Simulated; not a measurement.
The numbers below are computed, except where a source is named.
All-electron atom: Ds96+ in [Ne] 3s2 3p2 (the NIST ground configuration). Code: a radial shooting solver on a logarithmic mesh with Libxc functionals. Model: scalar-relativistic Kohn-Sham, PBE, spin-polarised, spherical densities, finite nucleus; open shells are filled with parallel spins first (spin-orbit coupling, left out, can overturn this in heavy ions); Fermi nuclear charge, rms radius 6.05 fm (estimated from 0.836 A^(1/3) + 0.57 fm). Some entries of the table are withheld. Estimate them.

orbital,occ.,eigenvalue (eV),<r^2> (bohr^2)
1s up,1,-193450.5,0.0001498
1s down,1,-193437.5,0.0001498
2s up,1,-47024.03,0.002147
2s down,1,-47013.97,0.002147
2p up,3,-38206.51,0.002170
2p down,3,-38192.99,0.002169
3s up,1,-18735.15,0.01268
3s down,1,-18689.75,0.01268
3p up,2,(1),0.01433
3p down,0,(2),0.01435
3d up,0,-14945.73,0.01161
3d down,0,-14908.01,0.01160
4s up,0,(3),(4)
4s down,0,(5),(6)

Answer. 
(1) 3p up eigenvalue (eV): -16230.71
(2) 3p down eigenvalue (eV): -16185.71
(3) 4s up eigenvalue (eV): -9845.068
(4) 4s up <r^2> (bohr^2): 0.04489
(5) 4s down eigenvalue (eV): -9825.481
(6) 4s down <r^2> (bohr^2): 0.04496

Cost: the run behind this took 0.13 s (wall time) on one thread of Intel Xeon Platinum 8375C. The host was shared with other jobs.
